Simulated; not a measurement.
`[F][Zn][CH]1CO1` + `N=[CH][AlH][OH]` → `[OH][AlH][Zn][F]` + `N=CC1CO1`  (formal exchange of groups at a Zn–C bond)

Calculated with an electronic-structure code (gas phase, PBE0-D4/def2-TZVP geometries, no zero-point term in ΔE). CCSD(T)/CBS is the MP2 limit (def2-TZVPP, def2-QZVPP) plus CCSD(T) − MP2 in def2-TZVPP, frozen cores. DFT in def2-TZVPP. HSE06 is defined as in plane-wave codes. Scalar relativity is left out up to krypton. One conformer a species, not always the lowest.

`[F][Zn][CH]1CO1`:

```xyz
8

F     1.789    2.962    0.631
Zn    0.869    1.474    0.586
C    -0.140   -0.160    0.531
C    -0.548   -0.798   -0.728
O     0.531   -1.317    0.013
H    -0.769   -0.395    1.391
H    -1.441   -1.419   -0.739
H    -0.290   -0.348   -1.684
```

`N=[CH][AlH][OH]`:

Z-matrix (Å, degrees):
```
C
Al 1 1.974
N 1 1.275 2 121.7
H 1 1.099 2 123.7 3 -180.0
O 2 1.695 1 109.8 3 -0.1
H 2 1.584 1 128.2 3 179.9
H 3 1.024 1 111.0 2 0.0
H 5 0.955 2 125.4 1 180.0
```

`[OH][AlH][Zn][F]`:

```xyz
6

O     0.590    1.103   -1.218
Al   -0.518    0.371   -0.159
Zn    0.445   -1.443    1.167
F     1.134   -2.758    2.132
H     0.366    1.826   -1.803
H    -2.016    0.900   -0.119
```

`N=CC1CO1`:

Z-matrix (Å, degrees):
```
C
C 1 1.474
O 1 1.423 2 115.4
C 1 1.466 2 119.8 3 -66.6
H 1 1.087 2 115.5 3 139.6
N 2 1.263 1 120.6 3 -149.2
H 2 1.098 1 114.6 3 30.7
H 4 1.088 1 119.5 2 -0.7
H 4 1.087 1 118.6 2 -152.1
H 6 1.019 2 111.1 1 -179.2
```

```csv
level,ΔE (kcal/mol),difference from CCSD(T)/CBS
PBE-D4,-20.3,-1.4
r2SCAN-D4,-20.0,-1.1
r2SCANh-D4,-20.4,-1.5
r2SCAN0-D4,-21.1,-2.2
PBE-QIDH,-20.3,-1.4
PBE,-20.5,-1.6
r2SCAN,-20.0,-1.1
HSE06,-21.5,-2.6
BHLYP,-21.7,-2.8
CAM-B3LYP,-20.1,-1.2
RPA@PBE/def2-TZVPP,-16.1,2.8
HF/def2-SVP,-24.7,-5.8
HF/def2-TZVPP,-23.6,-4.7
CCSD/def2-TZVPP,-18.7,0.2
MP2/def2-QZVPP,-17.4,1.5
HF/CBS(def2),-23.6,-4.7
CCSD(T)/CBS,-18.9,0
```

Largest T1 diagnostic among the species: 0.016.

In def2-TZVPP, CCSD(T) changes the Hartree–Fock value by +5.6 kcal/mol (the triples alone add +0.6 kcal/mol) and MP2 by +6.7 kcal/mol. Leaving LDA and LC-ωPBE aside and taking each functional with its dispersion term where it has one, the values, not all of them listed here, spread over 2.9 kcal/mol, from PBE0-D4 to BLYP-D4. LDA lies −1.2 kcal/mol from PBE without D4.

Wall-clock times of runs on species here (6 to 10 atoms): BLYP-D4/def2-TZVPP single point (4 runs), 1.1 to 2.5 s each; LC-wPBE/def2-TZVPP single point (4 runs), 1.4 to 2.9 s each; PBE0-D4/def2-TZVPP single point (4 runs), 1.3 to 3.8 s each; r2SCANh-D4/def2-TZVPP single point (4 runs), 2.1 to 6.5 s each; PBE0-D4/def2-TZVP relaxation (4 runs), 13 to 54 s each; PBE0-D4/def2-TZVP vibrational analysis (4 runs), 70 to 97 s each. They ran on 2 to 4 threads of various AMD EPYC and Arm Neoverse processors. The hosts were shared, and the program was a development build.
